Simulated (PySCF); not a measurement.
C₂H₇ClSi₃, SMILES Cl[Si@@H]1C=C[SiH2][SiH2]1. Heavy atoms are numbered as in [Cl:1][Si@@H:2]1[CH:3]=[CH:4][SiH2:5][SiH2:6]1. Hydrogens are named by the atom that carries them.

Coordinates come from a B3LYP-D3(BJ)/def2-SVP optimisation. The structure was generated by enumeration; whether it is a known compound was not checked.

These are CAM-B3LYP/def2-TZVP run with PySCF values and carry that method's errors.

ESP charges are fitted to the potential on shells at 1.4 to 2.0 van der Waals radii. Atomic charges (e), one atom of each kind:

| atom | meta-Löwdin | Löwdin | IAO | ESP fit |
|---|---|---|---|---|
| Cl1 | -0.32 | 0.18 | -0.34 | -0.18 |
| Si2 (SiH) | ? | -0.06 | 0.71 | 0.27 |
| C3 (CH) | -0.33 | -0.29 | -0.41 | -0.24 |
| C4 (CH) | ? | -0.28 | -0.38 | -0.20 |
| Si5 (SiH2) | ? | 0.21 | 0.51 | 0.29 |
| Si6 (SiH2) | ? | 0.10 | 0.16 | 0.03 |
| H on Si2 | -0.09 | -0.03 | -0.12 | -0.04 |
| H on C3 | ? | 0.14 | 0.15 | 0.15 |
| H on C4 | 0.12 | 0.14 | 0.15 | 0.13 |
| H on Si5 | -0.09 | -0.03 | -0.12 | -0.08 |
| H on Si6 | -0.06 | -0.02 | -0.09 | -0.02 |

Fill in the missing entries. (An estimate is asked for; the answer gives what the named calculation found.)


- Si2 (SiH), meta-Löwdin: 0.60
- C4 (CH), meta-Löwdin: -0.31
- Si5 (SiH2), meta-Löwdin: 0.40
- Si6 (SiH2), meta-Löwdin: 0.11
- H on C3, meta-Löwdin: 0.12

Give the Mayer and Wiberg (Löwdin basis) orders of the bonds. (An estimate is asked for; the answer gives what the named calculation found.)


| bond | Mayer | Wiberg |
|---|---|---|
| Cl1–Si2 | 1.12 | 1.74 |
| Si2–C3 | 0.95 | 1.11 |
| C3–C4 | 1.86 | 2.09 |
| C4–Si5 | 0.94 | 1.11 |
| Si2–Si6 | 0.93 | 1.05 |
| Si5–Si6 | 0.95 | 1.07 |
